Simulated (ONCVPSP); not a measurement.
## Th, ONCV: configuration errors across variants

Th (Z = 90), optimised norm-conserving Vanderbilt (ONCV), made with ONCVPSP 4.0.1 (PBE, scalar-relativistic). Core [Xe] 4f14 5d10, reference 6s2 6p6 6d2 7s2. Waves: 6s+7s: rc 2.45 bohr, ncon 4, nbas 7, qcut 6.1 1/bohr, 3 projectors, debl 2.2 Ha; 6p: rc 3.20 bohr, ncon 3, nbas 7, qcut 5.3 1/bohr, 1 projector; 6d: rc 3.35 bohr, ncon 4, nbas 8, qcut 3.8 1/bohr, 3 projectors, debl 3.5 Ha; f scattering state at 0.2 Ha: rc 3.55 bohr, ncon 3, nbas 7, qcut 2.9 1/bohr, 2 projectors, debl 1.6 Ha. Local part: polynomial inside 2.35 bohr (lpopt 2, dvloc0 1 Ha). Core correction: Teter function, fcfact 4.5, rcfact 1.65.

In the f channel the program set the typed energies aside and used -0.140, 1.460 Ha.

All-electron excitation energies from the reference (eV): (1) 6s2 6p6 6d2 7s1 6.886; (2) 6s2 6p6 6d2 7s0 19.070; (3) 6s2 6p6 6d1 7s0 37.888; (4) 6s2 6p6 6d2 7s0 7p2 6.686.

A true bound ghost makes a file unfit for plane-wave use even where its test errors are small: the radial tests pick states by their node count and pass the ghost by.

Errors AE − PS in meV (a dash: test not solved or not reliable):

```csv
change,(1),(2),(3),(4),bound ghosts,GHOST(+) flags above zero
base,-6.8,-38,-86,+96,s,none
"local potential polynomial inside 2.35 bohr (lpopt 2, dvloc0 -1 Ha)",-6.8,-38,-84,+227,none,s
"local potential polynomial inside 2.35 bohr (lpopt 2, dvloc0 3.5 Ha)",-6.7,-37,-88,-54,none,s
"local potential polynomial inside 2.35 bohr (lpopt 2, dvloc0 5.5 Ha)",-6.8,-38,-90,-121,none,s
"local potential polynomial inside 2.35 bohr (lpopt 2, dvloc0 6.5 Ha)",-6.8,-38,-91,-147,none,s
"local potential polynomial inside 2.35 bohr (lpopt 2, dvloc0 9.5 Ha)",-6.8,-38,-93,-208,none,s
```

(1) Give the same row for: local potential polynomial inside 2.35 bohr (lpopt 2, dvloc0 -2 Ha).

## Answers

(1) -6.7, -37, -81, +490; bound ghosts: none; GHOST(+) flags above zero: s.

Timing: 7 timed runs behind this took 6.7 to 7.1 s of wall time each (median 6.9 s), on one thread (processor not recorded).
